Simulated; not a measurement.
# Ligand exchange: Zr(CH3)4 + C2H6CdO → Zr(CH3)3(OH) + C3H8Cd

Species: Zr(CH3)4, singlet; C2H6CdO `C[CH2][Cd][OH]`, singlet; Zr(CH3)3(OH), singlet; C3H8Cd `C[CH2][Cd][CH3]`, singlet. The partners trade CH3 for OH: Zr–CH3 and Cd–OH bonds give way to Zr–OH and Cd–CH3.

Shapes, held fixed at every level: PBE0-D4/def2-TZVP. Flexible molecules stand in one conformer, not always the lowest. Programs: an electronic-structure code. Electronic energies: no zero-point or thermal term.

| level | kind | ΔE (kJ/mol) | less CCSD(T)/def2-TZVPP |
| --- | --- | --- | --- |
| HF/def2-TZVPP | Hartree–Fock | -156.0 | -2.7 |
| SPW92/def2-TZVPP | LDA | -149.7 | +3.6 |
| PBE-D4/def2-TZVPP | GGA | -139.7 | +13.6 |
| wB97M-V/def2-TZVPP | range-separated hybrid | -152.8 | +0.5 |
| wB97X-V/def2-TZVPP | range-separated hybrid | -151.5 | +1.8 |
| B2PLYP/def2-TZVPP | double hybrid | -150.1 | +3.2 |
| CCSD(T)/def2-TZVPP | coupled cluster or CI | -153.3 | 0.0 |

The highest level, CCSD(T)/def2-TZVPP, gives ΔE = -153.3 kJ/mol; the levels span -156.0 to -139.7. The column of differences is taken from that level and isn't an error. No measured value is set beside it here. For atoms past krypton def2 sets carry core potentials with scalar relativity. Outer-core shells of Cd, Zr are correlated in most correlated rows, in sets that cover them unevenly.

Time and hardware: 25 timed runs behind this (inputs of 10 to 17 atoms) took 0.9 s to 7.8 min of wall time each (median 7 s), on 2 to 4 threads of various AMD EPYC and Arm Neoverse processors, plus one NVIDIA H100 GPU for 12 of the runs. The hosts and some GPUs were shared, so the times are rough. The program was a development build.
